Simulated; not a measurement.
C$_{2}$H$_{8}$InNO (`C[O][In]([CH3])[NH2]`). Total charge 0; spin multiplicity 1. In: def2 effective core potential.

```xyz
13

C     1.6682   -0.7827   -1.5040
O     0.5176   -1.1518   -0.8037
In   -0.4595    0.1303    0.3767
C    -2.1609   -0.6078    1.4153
N     0.5385    1.8815    0.4438
H     2.4719   -0.4137   -0.8486
H     1.4787   -0.0037   -2.2592
H     2.0622   -1.6565   -2.0375
H    -2.2872   -1.6638    1.1807
H    -3.0539   -0.0604    1.1137
H    -2.0232   -0.4878    2.4900
H     0.0696    2.7234    0.7402
H     1.1779    2.0930   -0.3073
```

Problem. List the harmonic frequencies (cm⁻¹, unscaled) at PBE0-D4/def2-TZVP. (An estimate is asked.)

Solution. The calculation gave: 23, 46, 81, 92, 110, 149, 224, 302, 325, 511, 532, 607, 714, 723, 760, 1128, 1176, 1191, 1200, 1452, 1454, 1475, 1492, 1493, 1550, 2958, 3001, 3045, 3072, 3164, 3176, 3580, 3685.

Problem. Is this a minimum?

Solution. Yes, all 33 modes are real.

Problem. Give the ideal-gas thermochemistry at 298.15 K and 1 bar (rigid rotor, harmonic oscillator; point group C1, symmetry number 1).

Solution. Zero-point energy 266.1 kJ/mol; H(298) − E = 294.2 kJ/mol; entropy 422.7 J/(mol·K), of which translation 173.4, rotation 114.9, vibration 134.3; G(298) − E = 168.2 kJ/mol. Modes under 100 cm⁻¹ are hindered rotations or soft bends, so the harmonic entropy is rough.

Wall-clock times of runs on this molecule (13 atoms): PBE0-D4/def2-TZVP relaxation, 78 s; PBE0-D4/def2-TZVP vibrational analysis, 2.6 min. They ran on one NVIDIA H100 GPU, with 2 threads of AMD EPYC 7R13. The hosts and some GPUs were shared, and the program was a development build.
